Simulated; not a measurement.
I3+, configuration [Kr] 4d10 5s2 5p2. Calculated with a radial shooting solver on a logarithmic mesh with Libxc functionals: Dirac Kohn-Sham, LDA (Slater exchange, Perdew-Wang correlation), spin-unpolarised, spherical densities, finite nucleus; open shells fill j = l - 1/2 first; Fermi nuclear charge, rms radius 4.75 fm.

Unscreened Slater integrals over Kohn-Sham orbitals (eV). Large and small components are both included. Empty in this configuration: 5p3/2.

integral          value
F0(5p1/2,5p1/2)  11.870
F0(5p1/2,5s1/2)  12.542
G1(5p1/2,5s1/2)  8.5497
F0(5p1/2,4d5/2)  14.686
G3(5p1/2,4d5/2)  1.3600
F0(5p1/2,4d3/2)  14.709
G1(5p1/2,4d3/2)  1.4312
F0(5p1/2,5p3/2)  11.668
G2(5p1/2,5p3/2)  6.3210
F0(5s1/2,5s1/2)  13.384
F0(5s1/2,4d5/2)  16.259
G2(5s1/2,4d5/2)  2.0992
F0(5s1/2,4d3/2)  16.290
G2(5s1/2,4d3/2)  2.0320
F0(5s1/2,5p3/2)  12.292
G1(5s1/2,5p3/2)  8.1591
F0(4d5/2,4d5/2)  26.646
F2(4d5/2,4d5/2)  13.471
F4(4d5/2,4d5/2)  8.9358
F0(4d5/2,4d3/2)  26.808
F2(4d5/2,4d3/2)  13.549
G2(4d5/2,4d3/2)  13.535
G4(4d5/2,4d3/2)  8.9795
F0(4d5/2,5p3/2)  14.257
F2(4d5/2,5p3/2)  4.1167
G1(4d5/2,5p3/2)  1.2996
G3(4d5/2,5p3/2)  1.2209
F0(4d3/2,4d3/2)  26.974
F2(4d3/2,4d3/2)  13.631
F0(4d3/2,5p3/2)  14.279
F2(4d3/2,5p3/2)  4.0694
G1(4d3/2,5p3/2)  1.2588
G3(4d3/2,5p3/2)  1.1903
F0(5p3/2,5p3/2)  11.479
F2(5p3/2,5p3/2)  6.2475

Time and hardware: the calculation behind this took 0.12 s on one thread (processor not recorded).
